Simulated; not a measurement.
Values are calculated unless marked as measured or tabulated.
All-electron atom: the neptunium ion Np34+ in [Kr] 4d10 4f13.

Level of theory: Dirac Kohn-Sham, PBE, spin-unpolarised, spherical densities, finite nucleus; open shells fill j = l - 1/2 first; Fermi nuclear charge, rms radius 5.7436 fm (a radial shooting solver on a logarithmic mesh with Libxc functionals).

Energy parts (hartree):
part                       energy
total                 -28293.6824
kinetic                34889.4850
electron-nucleus      -70792.0085
Hartree                 8054.8951
exchange-correlation    -446.0539

Orbitals (lengths in bohr, moments of r in powers of bohr; <r^-3> diverges for s and p1/2):
| orbital | occ. | eigenvalue (hartree) | <1/r> | <r^-3> | <r^2> |
|---|---|---|---|---|---|
| 1s1/2 | 2 | -4404.170 | 124.8 | - | 0.0002542 |
| 2s1/2 | 2 | -858.3505 | 31.66 | - | 0.003734 |
| 2p1/2 | 2 | -830.4408 | 31.65 | - | 0.002563 |
| 2p3/2 | 4 | -681.8588 | 23.09 | 36800 | 0.003724 |
| 3s1/2 | 2 | -246.2444 | 11.53 | - | 0.02408 |
| 3p1/2 | 2 | -233.3691 | 11.45 | - | 0.02157 |
| 3p3/2 | 4 | -198.8883 | 9.185 | 9216 | 0.02762 |
| 3d3/2 | 4 | -178.3056 | 9.089 | 1644 | 0.02066 |
| 3d5/2 | 6 | -171.3277 | 8.636 | 1257 | 0.02226 |
| 4s1/2 | 2 | -90.45464 | 5.015 | - | 0.1088 |
| 4p1/2 | 2 | -84.57307 | 4.915 | - | 0.1078 |
| 4p3/2 | 4 | -75.20311 | 4.146 | 2553 | 0.1325 |
| 4d3/2 | 4 | -65.77775 | 3.985 | 433.9 | 0.1291 |
| 4d5/2 | 6 | -64.01252 | 3.831 | 324.4 | 0.1365 |
| 4f5/2 | 6 | -51.70328 | 3.605 | 83.28 | 0.1223 |
| 4f7/2 | 7 | -51.21553 | 3.548 | 78.08 | 0.1255 |
| 5s1/2 | 0 | -44.91748 | 2.519 | - | 0.3838 |
| 5p1/2 | 0 | -42.34045 | 2.448 | - | 0.3978 |
| 5p3/2 | 0 | -39.19015 | 2.178 | 888.6 | 0.4637 |
| 5d3/2 | 0 | -35.10535 | 2.066 | 148.7 | 0.4953 |
| 5d5/2 | 0 | -34.50022 | 2.014 | 112.5 | 0.5140 |
| 5f5/2 | 0 | -29.51039 | 1.860 | 28.15 | 0.5564 |
| 5f7/2 | 0 | -29.34334 | 1.843 | 26.58 | 0.5641 |

The highest occupied level is 4f7/2 at -1393.6 eV. For comparison, the ionisation energy in NIST's Atomic Spectra Database is 1360 eV (theoretical). In exact Kohn-Sham theory the highest level is minus the ionisation energy; the functional's error, spin-orbit coupling or QED terms that a run lacks, the filling of open shells and the uncertainty of a tabulated value can all part the two.

Beside tabulated values, note that spin-unpolarised runs miss the spin-polarisation part of the exchange energy of open shells.

The calculation behind this took 0.15 s of wall time on one thread (processor not recorded).
